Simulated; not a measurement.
A set of 12 reactions (group exchange), with CCSD(T)/CBS values in kJ/mol:

| reaction | ΔE |
| --- | --- |
| `C[SiH](C)[TeH]` + `[CH3][GaH][CH3]` → `[CH3][Ga]([CH3])[TeH]` + `C[SiH2]C` | -65.1 |
| `[SiH3][CH](S)[GaH2]` + `OC(O)F` → `OC(O)(F)[SiH3]` + `S[CH2][GaH2]` | 44.5 |
| `[SiH3][CH](S)[GaH2]` + `NC1(O)C=N1` → `O[C]1([GaH2])C=N1` + `NC([SiH3])S` | 70.6 |
| `[SiH3]CCI` + `F[SiH3]` → `F[SiH2]CC[SiH3]` + HI | -29.3 |
| `[SiH3]CCI` + `CC(O)N[SiH3]` → `OC([SiH3])N[SiH3]` + `CCCI` | 31.7 |
| `[SiH3]CCI` + `[OH][Ge]([OH])([F])[Cl]` → `[OH][Ge]([OH])([SiH3])[Cl]` + `FCCI` | 116.7 |
| `CCC1CCCC1` + `CCCC` → `CCCCCC1CCCC1` + CH₄ | -5.0 |
| `F[SiH](F)[SiH](Cl)Cl` + `C[SiH3]` → `F[SiH](F)C[SiH3]` + `Cl[SiH2]Cl` | -37.5 |
| `C[SiH2][GaH][NH2]` + `CC(F)OCO` → `C[CH](F)[GaH][NH2]` + `C[SiH2]OCO` | -72.8 |
| `COC(C)(OC)OC` + CH₄ → `COC(C)(C)OC` + CH₃OH | 9.0 |
| `O[SiH](O)[SiH2]Cl` + CH₄ → `C[SiH2][SiH](O)O` + HCl | 103.7 |
| `N[SiH](O)[SiH2]O` + SiH₄ → `N[SiH](O)[SiH3]` + `O[SiH3]` | -2.3 |

Program: an electronic-structure code. Geometries: PBE0-D4/def2-TZVP. ΔE: electronic, gas phase. CCSD(T)/CBS adds triple-zeta CCSD(T) − MP2 to the extrapolated MP2 energy (def2 sets, frozen cores). This one scheme is used for every species. Functionals use def2-TZVPP. B3LYP here is the variant with VWN-RPA as its local correlation; programs differ in this. def2 core potentials past Kr. For Ga, Ge, I, Te outer-core shells are correlated without core-valence functions, which leaves a few kJ/mol of doubt a bond. Scalar relativity is left out up to krypton. Each species was taken in one conformer, which may not be the lowest. Close contacts that the SMILES don't draw, and that count in the energies: Ga···S 2.58 Å in `[SiH3][CH](S)[GaH2]`; Ga···S 2.62 Å in `S[CH2][GaH2]`.

(1) Give the mean, mean absolute and largest difference (level minus CCSD(T)/CBS, kJ/mol) for: PBE-D4, PBE0-D4, ωB97M-V, B2PLYP, r2SCAN, PBE0, B3LYP, MP2/def2-TZVPP, SCS-MP2/def2-TZVPP, CCSD/def2-TZVPP, CCSD(T)/def2-TZVPP, HF/def2-QZVPP, SCS-MP2/def2-QZVPP, CCSD/CBS(def2). (Best estimate.)

The largest T1 diagnostic in the set is 0.014, for `C[SiH2][GaH][NH2]` (customary mark 0.02).

CCSD(T)/CBS is a level of theory with its own doubt, and the functionals carry their triple-zeta basis error, so these figures describe this set and don't rank the functionals.

Answers

(1) Computed: 
```
             level  mean  mean absolute  largest
            PBE-D4   1.1            7.6     20.5
           PBE0-D4   1.7            5.5     17.7
           ωB97M-V  -0.6            3.5    -11.2
            B2PLYP   0.1            2.9     -6.7
            r2SCAN   2.2            4.8     10.1
              PBE0   1.8            5.5     18.6
             B3LYP  -0.5            6.1     12.0
    MP2/def2-TZVPP   1.0            3.7     16.3
SCS-MP2/def2-TZVPP   0.3            3.4     11.8
   CCSD/def2-TZVPP  -0.3            2.8     -5.7
CCSD(T)/def2-TZVPP   0.1            2.5      5.1
     HF/def2-QZVPP   1.5            6.6     16.0
SCS-MP2/def2-QZVPP   0.2            3.8     10.9
    CCSD/CBS(def2)  -0.4            1.1      2.6
```

Wall times of runs on species here (2 to 30 atoms): PBE-D4/def2-TZVPP single point (43 runs), 0.25 to 6 s each on 2 to 4 threads, plus one NVIDIA H100 GPU for 5 of the runs; B97M-V/def2-TZVPP single point (31 runs), 0.7 to 12 s each on 2 to 4 threads, plus one NVIDIA H100 GPU for 4 of the runs; CCSD(T)/def2-QZVPP single point (6 runs), 0.95 to 87 s each on 2 threads; MP2/def2-QZVPP single point (36 runs), 3.5 to 39 s each on 2 to 4 threads, plus one NVIDIA H100 GPU for 7 of the runs; PBE0-D4/def2-TZVP relaxation (43 runs), 0.65 s to 2.4 min each on 2 to 4 threads, plus one NVIDIA H100 GPU for 6 of the runs; PBE0-D4/def2-TZVP vibrational analysis (27 runs), 1.5 s to 3.6 min each on 2 to 4 threads. They ran on various AMD EPYC, Arm Neoverse and Intel Xeon processors (where recorded). Some hosts and some GPUs were shared, and the program was a development build.
